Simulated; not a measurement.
Bk LXXIX, configuration [Ar] 3d1.

Calculated with a radial shooting solver on a logarithmic mesh with Libxc functionals: Dirac Kohn-Sham, relativistic LDA (MacDonald-Vosko exchange, VWN5 correlation), spin-unpolarised, spherical densities, finite nucleus; open shells fill j = l - 1/2 first; Fermi nuclear charge, rms radius 5.82 fm (estimated from 0.836 A^(1/3) + 0.57 fm).

Energy parts (eV):
| part | energy |
|---|---|
| total | -668010.94 |
| kinetic | 881534.47 |
| electron-nucleus | -1607275.77 |
| Hartree | 62643.23 |
| exchange-correlation | -4912.87 |

Orbitals (lengths in bohr, moments of r in powers of bohr):
| orbital | occ. | eigenvalue (eV) | <r^2> |
|---|---|---|---|
| 1s1/2 | 2 | -137549.2 | 0.0002272 |
| 2s1/2 | 2 | -31658.50 | 0.003267 |
| 2p1/2 | 2 | -30911.78 | 0.002219 |
| 2p3/2 | 4 | -25932.44 | 0.003332 |
| 3s1/2 | 2 | -12364.93 | 0.01931 |
| 3p1/2 | 2 | -12077.43 | 0.01699 |
| 3p3/2 | 4 | -10751.17 | 0.02172 |
| 3d3/2 | 1 | -10380.26 | 0.01563 |
| 3d5/2 | 0 | -10101.09 | 0.01684 |

The highest occupied level is 3d3/2 at -10380.3 eV. For comparison, the ionisation energy in NIST's Atomic Spectra Database is 10480 eV (theoretical). In exact Kohn-Sham theory the highest level is minus the ionisation energy, but local and semilocal functionals leave it too shallow, through self-interaction and a potential that decays too fast; potentials with the right tail come closer. The electron density at the nucleus is 9.208e+06 e/bohr^3. The density falls to 0.001 e/bohr^3 at r = 0.44 bohr.

Beside tabulated values, note that spin-unpolarised runs miss the spin-polarisation part of the exchange energy of open shells.

Timing: the run behind this took 0.05 s of wall time on one thread (processor not recorded).
